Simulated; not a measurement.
Results of a calculation; reference values are marked as such.
Q: At IV, configuration [Hg] 6p2 (the NIST ground configuration). Level of theory: scalar-relativistic Kohn-Sham, PBE, spin-polarised, spherical densities, point nucleus; open shells are filled with parallel spins first (spin-orbit coupling, left out, can overturn this in heavy ions) (a radial shooting solver on a logarithmic mesh with Libxc functionals). Some entries of the table are withheld. Estimate them.

orbital,occ.,eigenvalue (eV),r(max) (bohr)
1s up,1,-95975.52,0.009291
1s down,1,-95975.47,0.009291
2s up,1,-17424.02,0.05429
2s down,1,-17424.00,0.05429
2p up,3,-14817.99,0.04556
2p down,3,-14817.95,0.04556
3s up,1,-4274.249,0.1532
3s down,1,-4274.220,0.1532
3p up,3,-3535.193,0.1542
3p down,3,-3535.160,0.1542
3d up,5,-2817.413,0.1257
3d down,5,-2817.383,0.1257
4s up,1,-1029.959,0.3433
4s down,1,-1029.910,0.3433
4p up,3,-788.0144,0.3636
4p down,3,-787.9621,0.3636
4d up,5,-519.0799,0.3684
4d down,5,-519.0210,0.3684
4f up,7,-224.8778,0.3275
4f down,7,-224.8117,0.3275
5s up,1,-216.7935,0.7357
5s down,1,-216.6493,0.7358
5p up,3,-147.0518,0.8195
5p down,3,-146.9014,0.8196
5d up,5,-69.7221,0.9641
5d down,5,-69.3664,0.9632
6s up,1,(1),(2)
6s down,1,(3),(4)
6p up,2,-33.0891,(5)
6p down,0,-31.2894,(6)

A: 
(1) 6s up eigenvalue (eV): -47.9777
(2) 6s up r(max) (bohr): 1.683
(3) 6s down eigenvalue (eV): -46.3917
(4) 6s down r(max) (bohr): 1.667
(5) 6p up r(max) (bohr): 2.027
(6) 6p down r(max) (bohr): 2.017

Cost: the calculation behind this needed 0.39 s of wall time on one thread (processor not recorded).
